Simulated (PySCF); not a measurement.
**A survey of ²⁹Si NMR shifts**

[PySCF 2.14.0 with density-fitted response routines: coordinates at the GFN2-xTB level; σ from GIAO-PBE0/pcSseg-1; no relativistic terms; in vacuum; one conformer; one averaged value for each set of equivalent atoms]

Shieldings were converted by a linear fit to measured shifts: ²⁹Si: δ = 279.94 − 0.822σ (rms 8.9 ppm, 72 shifts, 25.8 ppm with the 6 outliers that the fit left out vs TMS, solution or neat liquid). Occasional misses reach two or three times the rms, and more in compound classes unlike the fitted ones.

Give the ²⁹Si shifts of `CC[C@@H](C#N)[Si@@H](N)NC`, `[SiH3]S[C@@H]([SiH3])O[SiH2]S`, `CN[C@@](C)(C[SiH3])[SiH2]C`, `CC(C)(C)[Si@](C)(N)[SiH3]`, `C[SiH2]CS[Si@H](O)O[SiH3]`, `CCCNC[Si@H](N)C#N`, `F[C@@H](Cl)[SiH2]CCC(F)(F)F`.

Answers


```json
{"compound": "CC[C@@H](C#N)[Si@@H](N)NC", "environment": "silicon bonded to C, 2 N, H", "δ (ppm)": "-29.1"}
{"compound": "[SiH3:1][S:2][C@@H:3]([SiH3:4])[O:5][SiH2:6][SH:7]", "environment": "Si6: silicon bonded to O, S, 2 H", "δ (ppm)": "-25.5"}
{"compound": "[SiH3:1][S:2][C@@H:3]([SiH3:4])[O:5][SiH2:6][SH:7]", "environment": "Si1: silicon bonded to S, 3 H", "δ (ppm)": "-51.3"}
{"compound": "[SiH3:1][S:2][C@@H:3]([SiH3:4])[O:5][SiH2:6][SH:7]", "environment": "Si4: silicon bonded to C, 3 H", "δ (ppm)": "-61.9"}
{"compound": "[CH3:1][NH:2][C@@:3]([CH3:4])([CH2:5][SiH3:6])[SiH2:7][CH3:8]", "environment": "Si7: silicon bonded to 2 C, 2 H", "δ (ppm)": "-36.2"}
{"compound": "[CH3:1][NH:2][C@@:3]([CH3:4])([CH2:5][SiH3:6])[SiH2:7][CH3:8]", "environment": "Si6: silicon bonded to C, 3 H", "δ (ppm)": "-70.7"}
{"compound": "[CH3:1][C:2]([CH3:3])([CH3:4])[Si@:5]([CH3:6])([NH2:7])[SiH3:8]", "environment": "Si5: silicon bonded to 2 C, N, Si", "δ (ppm)": "-5.0"}
{"compound": "[CH3:1][C:2]([CH3:3])([CH3:4])[Si@:5]([CH3:6])([NH2:7])[SiH3:8]", "environment": "Si8: silicon bonded to Si, 3 H", "δ (ppm)": "-111.9"}
{"compound": "[CH3:1][SiH2:2][CH2:3][S:4][Si@H:5]([OH:6])[O:7][SiH3:8]", "environment": "Si5: silicon bonded to 2 O, S, H", "δ (ppm)": "-38.9"}
{"compound": "[CH3:1][SiH2:2][CH2:3][S:4][Si@H:5]([OH:6])[O:7][SiH3:8]", "environment": "Si8: silicon bonded to O, 3 H", "δ (ppm)": "-44.1"}
{"compound": "[CH3:1][SiH2:2][CH2:3][S:4][Si@H:5]([OH:6])[O:7][SiH3:8]", "environment": "Si2: silicon bonded to 2 C, 2 H", "δ (ppm)": "-44.7"}
{"compound": "CCCNC[Si@H](N)C#N", "environment": "silicon bonded to 2 C, N, H", "δ (ppm)": "-48.8"}
{"compound": "F[C@@H](Cl)[SiH2]CCC(F)(F)F", "environment": "silicon bonded to 2 C, 2 H", "δ (ppm)": "-35.7"}
```

Run times: 7 timed runs behind this (PBE0/pcSseg-1 NMR shielding; inputs of 17 to 25 atoms) took 56 s to 2 min of wall time each (median 89 s), on one thread of various Arm Neoverse processors. The hosts were shared with other jobs.
